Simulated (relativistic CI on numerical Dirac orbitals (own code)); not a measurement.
## Line list: Electric-dipole lines, Md49+

Computed by Dirac-Coulomb-Breit CI, separate exchange-only KLI orbitals for each configuration, a model potential for QED, unscaled Slater integrals (own radial code, finite nucleus).

Configurations in the expansion (outside the closed core [Ar] 3d10): 4s2 4p6 4d10 4f6, 4s2 4p6 4d9 4f7, 4s2 4p6 4d10 4f5 5s, 4s2 4p5 4d10 4f7, 4s2 4p6 4d10 4f5 5p, 4s2 4p6 4d10 4f4 5s2, 4s 4p6 4d10 4f7, 4p6 4d10 4f8, 4s2 4p6 4d10 4f5 6s, 4s2 4p5 4d10 4f5 5s2, 4s2 4p6 4d10 4f5 7s. Levels of other configurations are missing.

```tsv
λ vac (Å)	Lower	Upper	A (s⁻¹)	log gf	S velocity/length
28.847	4s2 4p6 4d10 4f6 3P_0 [1]	4s2 4p6 4d9 4f7 5P°_1 [377]	1.64e+12	-0.21	0.84
29.022	4s2 4p6 4d10 4f6 3P_0 [1]	4s2 4p6 4d9 4f7 3D°_1 [366]	3.53e+12	0.13	0.83
29.291	4s2 4p6 4d10 4f6 3P_0 [1]	4s2 4p6 4d9 4f7 3D°_1 [352]	4.57e+11	-0.75	0.81
29.998	4s2 4p6 4d10 4f6 5D_1 [2]	4s2 4p6 4d9 4f7 5D°_2 [392]	1.41e+11	-1.02	0.82
30.157	4s2 4p6 4d10 4f6 5D_1 [2]	4s2 4p6 4d9 4f7 5P°_1 [377]	8.01e+10	-1.48	0.96
30.172	4s2 4p6 4d10 4f6 5D_1 [2]	4s2 4p6 4d9 4f7 3F°_2 [376]	9.67e+10	-1.18	0.82
30.230	4s2 4p6 4d10 4f6 5D_1 [2]	4s2 4p6 4d9 4f7 3P°_2 [370]	5.96e+11	-0.39	0.83
30.346	4s2 4p6 4d10 4f6 5D_1 [2]	4s2 4p6 4d9 4f7 7D°_2 [367]	1.97e+11	-0.87	0.81
30.348	4s2 4p6 4d10 4f6 5D_1 [2]	4s2 4p6 4d9 4f7 3D°_1 [366]	3.99e+10	-1.78	1.06
30.613	4s2 4p6 4d10 4f6 7F_2 [3]	4s2 4p6 4d9 4f7 5D°_2 [392]	2.08e+10	-1.84	0.76
30.643	4s2 4p6 4d10 4f6 5D_1 [2]	4s2 4p6 4d9 4f7 3D°_1 [352]	2.75e+10	-1.94	0.87
30.644	4s2 4p6 4d10 4f6 3H_6 [4]	4s2 4p6 4d9 4f7 3I°_7 [395]	1.27e+10	-1.57	0.88
30.782	4s2 4p6 4d10 4f6 3H_6 [4]	4s2 4p6 4d9 4f7 3I°_7 [382]	2.78e+11	-0.23	0.88
30.825	4s2 4p6 4d10 4f6 5D_1 [2]	4s2 4p6 4d9 4f7 3F°_2 [345]	1.18e+11	-1.08	0.83
30.846	4s2 4p6 4d10 4f6 7F_2 [3]	4s2 4p6 4d9 4f7 3G°_3 [371]	2.76e+10	-1.56	0.82
30.855	4s2 4p6 4d10 4f6 7F_2 [3]	4s2 4p6 4d9 4f7 3P°_2 [370]	4.23e+10	-1.52	0.77
30.901	4s2 4p6 4d10 4f6 7F_2 [3]	4s2 4p6 4d9 4f7 3D°_3 [368]	1.99e+10	-1.70	0.82
30.975	4s2 4p6 4d10 4f6 7F_2 [3]	4s2 4p6 4d9 4f7 7D°_2 [367]	3.43e+10	-1.61	0.74
31.027	4s2 4p6 4d10 4f6 7F_3 [5]	4s2 4p6 4d9 4f7 3G°_4 [380]	3.77e+10	-1.31	0.84
31.066	4s2 4p6 4d10 4f6 5G_4 [6]	4s2 4p6 4d9 4f7 5G°_5 [393]	1.63e+10	-1.59	0.86
31.119	4s2 4p6 4d10 4f6 7F_2 [3]	4s2 4p6 4d9 4f7 5F°_3 [360]	6.29e+10	-1.19	0.81
31.163	4s2 4p6 4d10 4f6 3H_6 [4]	4s2 4p6 4d9 4f7 7G°_7 [359]	1.50e+10	-1.48	0.87
31.179	4s2 4p6 4d10 4f6 3H_5 [7]	4s2 4p6 4d9 4f7 7F°_6 [385]	1.63e+10	-1.51	0.83
31.220	4s2 4p6 4d10 4f6 5G_4 [6]	4s2 4p6 4d9 4f7 3G°_4 [380]	1.43e+10	-1.73	0.76
31.252	4s2 4p6 4d10 4f6 3H_6 [4]	4s2 4p6 4d9 4f7 5I°_7 [355]	1.73e+10	-1.42	0.89
31.277	4s2 4p6 4d10 4f6 5G_4 [6]	4s2 4p6 4d9 4f7 5G°_5 [373]	1.75e+10	-1.55	0.80
31.329	4s2 4p6 4d10 4f6 5G_4 [6]	4s2 4p6 4d9 4f7 7F°_5 [369]	4.01e+10	-1.19	0.81
31.384	4s2 4p6 4d10 4f6 7F_2 [3]	4s2 4p6 4d9 4f7 3G°_3 [350]	1.96e+10	-1.69	0.87
31.404	4s2 4p6 4d10 4f6 7F_3 [5]	4s2 4p6 4d9 4f7 3H°_4 [358]	2.35e+10	-1.50	0.81
31.475	4s2 4p6 4d10 4f6 7F_2 [3]	4s2 4p6 4d9 4f7 3F°_2 [345]	2.79e+10	-1.68	0.76
31.600	4s2 4p6 4d10 4f6 3H_6 [4]	4s2 4p6 4d9 4f7 3I°_7 [342]	1.41e+10	-1.50	1.02
31.664	4s2 4p6 4d10 4f6 7F_3 [5]	4s2 4p6 4d9 4f7 3G°_3 [350]	1.38e+10	-1.84	0.79
31.671	4s2 4p6 4d10 4f6 7F_2 [3]	4s2 4p6 4d9 4f7 3D°_3 [337]	2.87e+10	-1.52	0.85
31.701	4s2 4p6 4d10 4f6 3H_6 [4]	4s2 4p6 4d9 4f7 3I°_7 [338]	1.68e+10	-1.42	0.88
31.738	4s2 4p6 4d10 4f6 3H_5 [7]	4s2 4p6 4d9 4f7 3H°_6 [354]	3.73e+10	-1.14	0.84
31.794	4s2 4p6 4d10 4f6 7F_3 [5]	4s2 4p6 4d9 4f7 5F°_4 [344]	6.67e+10	-1.04	0.85
31.889	4s2 4p6 4d10 4f6 7F_2 [3]	4s2 4p6 4d9 4f7 5D°_3 [331]	1.71e+10	-1.74	0.86
31.905	4s2 4p6 4d10 4f6 5G_4 [6]	4s2 4p6 4d9 4f7 5G°_5 [349]	2.27e+10	-1.42	0.84
31.966	4s2 4p6 4d10 4f6 5D_1 [2]	4s2 4p6 4d9 4f7 5G°_2 [305]	1.92e+10	-1.83	0.76
31.996	4s2 4p6 4d10 4f6 5G_4 [6]	4s2 4p6 4d9 4f7 5F°_4 [344]	2.05e+10	-1.55	0.79
32.003	4s2 4p6 4d10 4f6 7F_2 [9]	4s2 4p6 4d9 4f7 3D°_3 [378]	2.14e+10	-1.64	0.80
32.019	4s2 4p6 4d10 4f6 3H_6 [4]	4s2 4p6 4d9 4f7 3I°_7 [328]	1.03e+10	-1.62	0.88
32.057	4s2 4p6 4d10 4f6 3H_5 [7]	4s2 4p6 4d9 4f7 3H°_6 [343]	6.84e+10	-0.86	0.86
32.163	4s2 4p6 4d10 4f6 5G_4 [6]	4s2 4p6 4d9 4f7 5G°_5 [336]	1.51e+10	-1.59	0.88
32.271	4s2 4p6 4d10 4f6 5G_4 [6]	4s2 4p6 4d9 4f7 3H°_5 [333]	2.66e+10	-1.34	0.90
```

Terms are leading LS components. Brackets give the number of a level in order of energy, since labels repeat. The list gives strong lines, with weight on those to low levels, among the lowest 400 of 9909 levels, so that lines to higher ones, which can be the strongest, are missing. Levels whose partners in the same complex of configurations lie outside the list can be far off, and so can their lines. Rates are taken at the computed energies, electric ones in the length gauge. A velocity-to-length ratio far from 1 marks an uncertain rate.

At this charge energies of transitions that change n are usually good to better than 1 %, and those within a shell (Δn = 0) to a few per cent.

Problem. From the table, what is the radiative lifetime of 4s2 4p6 4d9 4f7 5P°_1?

Solution. The listed rates from this level add up to about 1.72e+12 s⁻¹, 99 % of its decay; with all channels τ = 5.78e-13 s.

LS names give the leading component of a level, which can be under half, so a name can repeat, a term be missing and a line seem to break the LS rules.

Time and hardware: the run behind this took 10 s (wall time) on one thread (processor not recorded).
